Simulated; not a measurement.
## Two structures, one formula

The two ends of one reaction step of C2H8OSi, closed shell (PBE0-D4/def2-TZVP).

A:

```
12
angstrom
Si -0.3618 0.8607 0.5145
O -0.6981 -0.7146 0.8539
C 0.2463 -1.7452 0.7024
C -0.0424 1.1478 -1.2994
H 0.8361 0.5967 -1.6445
H -1.5502 1.6231 0.9693
H 0.8409 1.2878 1.2900
H 1.1917 -1.5067 1.2057
H 0.4575 -1.9468 -0.3543
H -0.1602 -2.6543 1.1494
H -0.8996 0.8411 -1.9034
H 0.1400 2.2104 -1.4836
```

B:

| atom | x (Å) | y (Å) | z (Å) |
| --- | --- | --- | --- |
| Si1 | -0.3176 | 1.2502 | 0.2681 |
| O2 | -0.5282 | -0.8594 | 0.1935 |
| C3 | 0.4719 | -1.7298 | 0.7285 |
| C4 | -0.2397 | 1.6940 | -1.3820 |
| H5 | -0.4736 | -0.8260 | -0.7789 |
| H6 | -1.5499 | 1.3991 | 1.0749 |
| H7 | 0.9069 | 1.1296 | 1.1015 |
| H8 | 0.3918 | -1.6766 | 1.8123 |
| H9 | 1.4724 | -1.4140 | 0.4232 |
| H10 | 0.2840 | -2.7536 | 0.4026 |
| H11 | -1.1214 | 1.9932 | -1.9367 |
| H12 | 0.7035 | 1.7932 | -1.9068 |

Basis: def2-TZVPP; cores frozen in the correlated methods. B3LYP uses VWN-RPA correlation.

Which structure is lower at CCSD(T), and by how much? (To be estimated.)

Computed: A, by 3.023 eV (electronic energy, against the other). By their contacts, A is C₂H₈OSi (CO[SiH2]C) and B is C₂H₈OSi ([CH2][SiH2][OH][CH3]).

All methods give the same order:

| method | E(B) − E(A) (eV) |
| --- | --- |
| SPW92 | 2.768 |
| PBE-D4 | 2.781 |
| BLYP-D4 | 2.805 |
| r2SCAN-D4 | 3.000 |
| B97M-V | 3.026 |
| PBE0-D4 | 2.981 |
| B3LYP-D4 | 2.973 |
| r2SCAN0-D4 | 3.109 |
| BHLYP-D4 | 3.188 |
| CAM-B3LYP-D4 | 3.078 |
| wB97X-V | 3.107 |
| wB97M-V | 2.987 |
| B2PLYP | 3.018 |
| PBE-QIDH | 3.111 |
| RPA on PBE | 2.992 |
| HF | 3.420 |
| MP2 | 3.047 |
| CCSD | 3.107 |
| CCSD(T) | 3.023 |

The T1 diagnostic stays at or below 0.013.

Labels in which every atom is bracketed show which atoms are joined, not bond orders.

For scale, one of the runs: CCSD(T)/def2-TZVPP, 247 basis functions, launched by `dft run in.yaml --threads 4 --pin off --events-out ev --progress --plain --max-ram 9574MiB`. The run took 98 s on 4 CPU threads of an Arm Neoverse V2 (shared host), with 5.1 GiB of host memory at its peak.
